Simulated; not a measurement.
Results of a calculation; reference values are marked as such.
All-electron atom: Al3+ in [He] 2s1 2p6 3s1 (not the ground configuration).

Level of theory: Dirac Kohn-Sham, LDA (Slater exchange, VWN5 correlation), spin-unpolarised, spherical densities, point nucleus (a radial shooting solver on a logarithmic mesh with Libxc functionals).

Energy parts (eV):
| part | energy |
|---|---|
| total | -6410.256 |
| kinetic | 6418.774 |
| electron-nucleus | -14888.471 |
| Hartree | 2492.508 |
| exchange-correlation | -433.068 |

Orbitals (lengths in bohr, moments of r in powers of bohr):
| orbital | occ. | eigenvalue (eV) | <1/r> | small-component weight |
|---|---|---|---|---|
| 1s1/2 | 2 | -1564.395 | 12.60 | 2.10e-03 |
| 2s1/2 | 1 | -159.0978 | 2.401 | 3.02e-04 |
| 2p1/2 | 2 | -122.1592 | 2.302 | 2.84e-04 |
| 2p3/2 | 4 | -121.6789 | 2.292 | 2.83e-04 |
| 3s1/2 | 1 | -38.0754 | 0.7216 | 5.89e-05 |
| 3p1/2 | 0 | -30.3127 | 0.6486 | 5.03e-05 |
| 3p3/2 | 0 | -30.2576 | 0.6471 | 5.02e-05 |
| 4s1/2 | 0 | -15.6260 | 0.3419 | 2.36e-05 |

The highest occupied level is 3s1/2 at -38.075 eV. The density falls to 0.001 e/bohr^3 at r = 3.10 bohr.

The run behind this took 0.09 s on one thread (processor not recorded).
